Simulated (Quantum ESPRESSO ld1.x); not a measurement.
Pa LIX, configuration [Ar] 3d10 4s2 4p3 (the NIST ground configuration).

Calculated with ld1.x of Quantum ESPRESSO 7.5: scalar-relativistic Kohn-Sham, LDA (Slater exchange, VWN5 correlation), spin-polarised, spherical densities, point nucleus; open shells are filled with parallel spins first.

Energy parts (hartree):
part                      energy
total                 -24453.344
kinetic                29095.612
electron-nucleus      -57381.298
Hartree                 4146.585
exchange-correlation    -314.243

Orbitals (lengths in bohr, moments of r in powers of bohr; r(90%) holds 90 % of the orbital's charge):
[
 {"orbital": "1s up", "occ.": "1", "eigenvalue (hartree)": "-4276.67", "r(90%)": "0.0256", "<r^2>": "0.0002697", "<r^4>": "2.072e-07", "<1/r>": "120.6"},
 {"orbital": "1s down", "occ.": "1", "eigenvalue (hartree)": "-4276.50", "r(90%)": "0.0256", "<r^2>": "0.0002697", "<r^4>": "2.071e-07", "<1/r>": "120.6"},
 {"orbital": "2s up", "occ.": "1", "eigenvalue (hartree)": "-896.637", "r(90%)": "0.0908", "<r^2>": "0.004024", "<r^4>": "0.00002832", "<1/r>": "28.43"},
 {"orbital": "2s down", "occ.": "1", "eigenvalue (hartree)": "-896.529", "r(90%)": "0.0908", "<r^2>": "0.004024", "<r^4>": "0.00002832", "<1/r>": "28.43"},
 {"orbital": "2p up", "occ.": "3", "eigenvalue (hartree)": "-768.247", "r(90%)": "0.0883", "<r^2>": "0.003576", "<r^4>": "0.00002546", "<1/r>": "23.85"},
 {"orbital": "2p down", "occ.": "3", "eigenvalue (hartree)": "-768.105", "r(90%)": "0.0883", "<r^2>": "0.003576", "<r^4>": "0.00002546", "<1/r>": "23.85"},
 {"orbital": "3s up", "occ.": "1", "eigenvalue (hartree)": "-312.187", "r(90%)": "0.217", "<r^2>": "0.02504", "<r^4>": "0.0009363", "<1/r>": "10.66"},
 {"orbital": "3s down", "occ.": "1", "eigenvalue (hartree)": "-312.030", "r(90%)": "0.217", "<r^2>": "0.02502", "<r^4>": "0.0009343", "<1/r>": "10.67"},
 {"orbital": "3p up", "occ.": "3", "eigenvalue (hartree)": "-276.095", "r(90%)": "0.225", "<r^2>": "0.02644", "<r^4>": "0.001079", "<1/r>": "9.381"},
 {"orbital": "3p down", "occ.": "3", "eigenvalue (hartree)": "-275.919", "r(90%)": "0.225", "<r^2>": "0.02641", "<r^4>": "0.001075", "<1/r>": "9.384"},
 {"orbital": "3d up", "occ.": "5", "eigenvalue (hartree)": "-245.674", "r(90%)": "0.210", "<r^2>": "0.02167", "<r^4>": "0.0007985", "<1/r>": "8.717"},
 {"orbital": "3d down", "occ.": "5", "eigenvalue (hartree)": "-245.515", "r(90%)": "0.210", "<r^2>": "0.02164", "<r^4>": "0.0007957", "<1/r>": "8.720"},
 {"orbital": "4s up", "occ.": "1", "eigenvalue (hartree)": "-152.015", "r(90%)": "0.414", "<r^2>": "0.09663", "<r^4>": "0.01292", "<1/r>": "5.220"},
 {"orbital": "4s down", "occ.": "1", "eigenvalue (hartree)": "-151.363", "r(90%)": "0.414", "<r^2>": "0.09657", "<r^4>": "0.01291", "<1/r>": "5.225"},
 {"orbital": "4p up", "occ.": "3", "eigenvalue (hartree)": "-138.465", "r(90%)": "0.435", "<r^2>": "0.1055", "<r^4>": "0.01556", "<1/r>": "4.733"},
 {"orbital": "4p down", "occ.": "0", "eigenvalue (hartree)": "-137.808", "r(90%)": "0.435", "<r^2>": "0.1055", "<r^4>": "0.01558", "<1/r>": "4.734"}
]

The highest occupied level is 4p up at -3767.8 eV. The density falls to 0.001 e/bohr^3 at r = 0.78 bohr. For comparison, the ionisation energy in NIST's Atomic Spectra Database is 3709 eV (theoretical). In exact Kohn-Sham theory the highest level is minus the ionisation energy, but local and semilocal functionals leave it too shallow, through self-interaction and a potential that decays too fast; potentials with the right tail come closer.

Beside tabulated values, note that scalar-relativistic runs lack spin-orbit coupling.

Run time: the run behind this took 0.68 s of wall time on one thread (processor not recorded).
